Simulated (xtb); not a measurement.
CH₂N, charge +1, singlet, at a GFN2-xTB geometry.

Here is a job for xtb.
```
$ xtb mol.xyz --gfn 2 --chrg 1 --etemp 10000 --json

# file mol.xyz
4

C     -0.00000000    -0.00000000    -0.60033820
N      0.00000000     0.00000000     0.53266727
H     -0.00000000    -0.00000000    -1.67488159
H      0.00000000     0.00000000     1.54823991
```

What does this run give for the total energy (a free energy at this electronic temperature), partial charges in atom order, HOMO-LUMO gap?


```
Quantity                                                                                  Value
-----------------------------------------------------------  ----------------------------------
total energy (a free energy at this electronic temperature)                          -5.5280 Eh
partial charges in atom order                                C1 0.17, N2 0.15, H3 0.30, H4 0.38
HOMO-LUMO gap                                                                           7.46 eV
```
